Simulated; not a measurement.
Consider the substitution at a C–C bond: `CC[SiH2]F` + `NBO` → `NBOC[SiH2]F` + CH₄.

Calculated with an electronic-structure code (gas phase, PBE0-D4/def2-TZVP geometries, no zero-point term in ΔE). CCSD(T)/CBS is the MP2 limit (def2-TZVPP, def2-QZVPP) plus CCSD(T) − MP2 in def2-TZVPP, frozen cores. This one scheme is used for every species. DFT in def2-TZVPP. One conformer a species, not always the lowest.

Is it downhill or uphill in electronic energy at CCSD(T)/CBS, and by how much? (An estimate is asked.)

The program gave: Uphill: ΔE = +0.61 eV.

What do these levels give: PBE-D4, ωB97X-V, CCSD(T)/def2-TZVPP, HF/def2-QZVPP, SCS-MP2/def2-QZVPP, CCSD/CBS(def2)? (Estimate.)

The program gave: PBE-D4 0.57, ωB97X-V 0.57, CCSD(T)/def2-TZVPP 0.59, HF/def2-QZVPP 0.57, SCS-MP2/def2-QZVPP 0.62, CCSD/CBS(def2) 0.62 eV.

Largest T1 diagnostic among the species: 0.012.

From PBE to PBE0 (25 % exact exchange), in def2-TZVPP and without D4, ΔE moves by +0.04 eV.

Wall-clock times of runs on species here: PBE0-D4/def2-TZVP vibrational analysis (3 runs), 1.7 s to 1.7 min each. They ran on 2 threads of AMD EPYC 7R13 (where recorded), plus one NVIDIA H100 GPU for one of the runs. Some shared hosts and GPUs; development build.
